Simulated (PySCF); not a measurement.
P, charge -1, triplet (in this run its highest filled SCF level lies above zero, so its values depend strongly on the basis, on diffuse functions most of all); MP2/6-31G* (PySCF).

A correct input:

Here is a job for PySCF.
```python
from pyscf import gto, scf, mp

mol = gto.M(
    atom='''
P     0.00000000    0.00000000    0.00000000
''',
    basis='6-31g*',
    charge=-1,
    spin=2,
    verbose=4,
)

mf = scf.UHF(mol)
mf.kernel()

pt = mp.MP2(mf)
pt.kernel()
print('E(MP2) = %.10f' % pt.e_tot)
mf.analyze()
```

It converges to -340.72820 Eh.

Edit:
```diff
 mf = scf.UHF(mol)
+mf.max_cycle = 3
 mf.kernel()
```

Task: What does the program do after this edit?

Result: max_cycle is too small for the SCF. The run doesn't converge: `SCF not converged.`.

Edit:
```diff
 mf = scf.UHF(mol)
+mf.max_cycles = 200
+mf.conv_tol = 1e-2
 mf.kernel()
```

Task: What happens when this is run?

Result: mf.max_cycles is no attribute (max_cycle is), and conv_tol is loose. The run ends without an error, but with the wrong result: -340.72837 Eh against -340.72820 Eh for the correct input (-0.109 kcal/mol). Signs: MP2 correlation energy -0.0719 Eh in place of -0.0717 Eh.
